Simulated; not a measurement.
Problem. Ionisation of the einsteinium ion Es70+, [Ar] 3d10 4s1, to [Ar] 3d10 as the strength of local exchange is varied. All-electron calculation, non-relativistic Kohn-Sham, Slater X-alpha exchange (alpha = 2/3 is LDA exchange), no correlation, spin-unpolarised, spherical densities, point nucleus; relativity is left out, which matters for an element this heavy. Program: a radial shooting solver on a logarithmic mesh with Libxc functionals.

alpha  E(Es70+) (hartree)  exchange (hartree)  IE (eV)  -e of the level emptied (eV)  <r> of it (bohr)
0.667         -26019.5527           -292.1375   5031.4                   4994.2 (4s)            0.2895
0.758         -26059.4309           -332.3514   5042.8                   5006.2 (4s)            0.2890
0.813         -26083.5540           -356.6982   5049.7                   5013.5 (4s)            0.2888
1.049         -26187.2416           -461.5233   5079.5                   5044.8 (4s)            0.2876
x             -26181.5224           -455.7341   5077.8                   5043.1 (4s)            0.2876

Which alpha was used in the last row?

Solution. alpha = 1.036. NIST Atomic Spectra Database: 5690 +/- 60 eV (theoretical). The central value is not met in this range of alpha. Relativity is left out here, which matters for elements this heavy. Spin polarisation and multiplet splitting are left out, so open shells lie too high by an amount that depends on their filling.

Beside tabulated values, note that spin-unpolarised runs miss the spin-polarisation part of the exchange energy of open shells.

Time and hardware: 10 timed runs behind this took 0.06 to 0.07 s of wall time each (median 0.06 s), on one thread (processor not recorded).
